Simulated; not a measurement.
One change: `C[O][SbH][F]` becomes `C[O][Sb]([F])[F]`.

PBE0-D4/def2-TZVP geometries, multiplicity 1. Each molecule was computed in one conformer, which needn't be the lowest.

Elements past krypton have def2 core potentials.

```tsv
property	`C[O][SbH][F]`
zero-point energy (PBE0-D4/def2-TZVP) / kJ/mol	133.0
HOMO–LUMO gap (PBE0/def2-TZVPP) / eV	6.73
LUMO energy (PBE/def2-TZVPP) / eV	-2.04
HOMO–LUMO gap (B3LYP/def2-TZVPP) / eV	6.30
LUMO energy (B3LYP/def2-TZVPP) / eV	-1.51
size of the dipole moment (ωB97M-V/def2-TZVPP) / D	1.99
```

What does the change do to each property? (Best estimate.)

Computed: 
```
                                          property  `C[O][Sb]([F])[F]`  shift
    zero-point energy (PBE0-D4/def2-TZVP) / kJ/mol               120.0  -13.0
              HOMO–LUMO gap (PBE0/def2-TZVPP) / eV                7.38   0.65
                 LUMO energy (PBE/def2-TZVPP) / eV               -1.98   0.06
             HOMO–LUMO gap (B3LYP/def2-TZVPP) / eV                6.85   0.55
               LUMO energy (B3LYP/def2-TZVPP) / eV               -1.51   0.00
size of the dipole moment (ωB97M-V/def2-TZVPP) / D                2.08   0.09
```

Dipoles are sizes alone; their direction can turn.

B3LYP here is the variant with VWN-RPA as its local correlation; programs differ in this.

Spin–orbit coupling is left out; it splits and shifts lone-pair levels of the heavy atoms by tenths of an eV.

Positive LUMOs are unbound, so they and the gaps depend on the basis.

Wall-clock times of runs on species here (8 atoms): PBE0-D4/def2-TZVPP single point (2 runs), 1.3 to 2.6 s each; B97M-V/def2-TZVPP single point (2 runs), 3.1 to 7.5 s each; wB97M-V/def2-TZVPP single point (2 runs), 3.7 to 11 s each; PBE0-D4/def2-TZVP relaxation (2 runs), 21 to 45 s each; PBE0-D4/def2-TZVP vibrational analysis (2 runs), 49 s to 1.7 min each. They ran on 2 to 4 threads of AMD EPYC 9R45 (where recorded). Some hosts were shared, and the program was a development build.
